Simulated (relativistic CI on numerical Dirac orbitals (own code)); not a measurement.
**Sensitivity of the levels of Cf21+ to α and to the nuclear radius**

Computed by Dirac-Coulomb-Breit CI, KLI orbitals optimised for each configuration, derivatives by finite differences, unscaled Slater integrals, QED left out (own radial code, finite nucleus).

CI space (outside the closed core [Kr] 4d10 4f14): 5s²5p⁶5d⁹, 5s²5p⁶5d⁸5f, 5s²5p⁵5d¹⁰, 5s²5p⁶5d⁸6s, 5s5p⁶5d¹⁰, 5s²5p⁵5d⁹5f, 5s²5p⁶5d⁸6p, 5s²5p⁶5d⁷6s². Levels of other configurations are missing.

With x = (α/α₀)² − 1 an excitation energy changes as ω = ω₀ + qx; K = 2q/ω₀ is the relative enhancement. Terms are leading LS components, so labels can repeat. The field-shift factor is F = δν/δ⟨r²⟩ for the transition from the lowest level.

Lowest level 5s²5p⁶5d⁹ ²D5/2.

| Level | ω₀ (cm⁻¹) | q (cm⁻¹) | K | F (GHz/fm²) |
| --- | --- | --- | --- | --- |
| 5s²5p⁶5d⁹ ²D3/2 | 119143 | 120000 | 2.01 | 17.9 |
| 5s²5p⁶5d⁸6s ⁴F9/2 | 1011231 | -586000 | -1.16 | 2280 |
| 5s²5p⁶5d⁸6s ²F7/2 | 1025424 | -576600 | -1.12 | 2240 |
| 5s²5p⁶5d⁸6s ²D5/2 | 1033249 | -585200 | -1.13 | 2270 |
| 5s²5p⁶5d⁸6s ²D3/2 | 1039578 | -579800 | -1.12 | 2250 |
| 5s²5p⁵5d¹⁰ ²P°3/2 | 1057827 | 112900 | 0.213 | 83.9 |
| 5s²5p⁶5d⁸6s ²S1/2 | 1075403 | -578600 | -1.08 | 2270 |
| 5s²5p⁶5d⁸5f ⁴F°5/2 | 1085057 | -13810 | -0.0255 | 81.6 |
| 5s²5p⁶5d⁸5f ⁴F°7/2 | 1090738 | -9658 | -0.0177 | 83 |
| 5s²5p⁶5d⁸5f ⁴D°3/2 | 1096998 | 3544 | 0.00646 | 83.9 |
| 5s²5p⁶5d⁸5f ⁴F°9/2 | 1105560 | -6793 | -0.0123 | 85.1 |
| 5s²5p⁶5d⁸5f ²F°5/2 | 1107010 | -8470 | -0.0153 | 83.8 |
| 5s²5p⁶5d⁸5f ²I°13/2 | 1107276 | -14140 | -0.0255 | 82.5 |
| 5s²5p⁶5d⁸5f ⁴H°11/2 | 1114683 | -10750 | -0.0193 | 83.6 |
| 5s²5p⁶5d⁸5f ⁴I°15/2 | 1119418 | 4815 | 0.0086 | 88.6 |
| 5s²5p⁶5d⁸5f ²P°1/2 | 1119888 | 6261 | 0.0112 | 88 |
| 5s²5p⁶5d⁸5f ⁴D°7/2 | 1121786 | -4511 | -0.00804 | 85.8 |
| 5s²5p⁶5d⁸5f ²D°3/2 | 1125953 | -8596 | -0.0153 | 85.5 |
| 5s²5p⁶5d⁸5f ²G°9/2 | 1125961 | 598.2 | 0.00106 | 87.6 |
| 5s²5p⁶5d⁸5f ⁴H°13/2 | 1128915 | 5557 | 0.00985 | 89.1 |
| 5s²5p⁶5d⁸6s ⁴F7/2 | 1129394 | -466300 | -0.826 | 2290 |
| 5s²5p⁶5d⁸6s ⁴F5/2 | 1131101 | -464900 | -0.822 | 2290 |
| 5s²5p⁶5d⁸5f ²H°9/2 | 1138024 | -11180 | -0.0196 | 84.8 |

At this charge energies of transitions that change n are usually good to better than 1 %, and those within a shell (Δn = 0) to a few per cent.
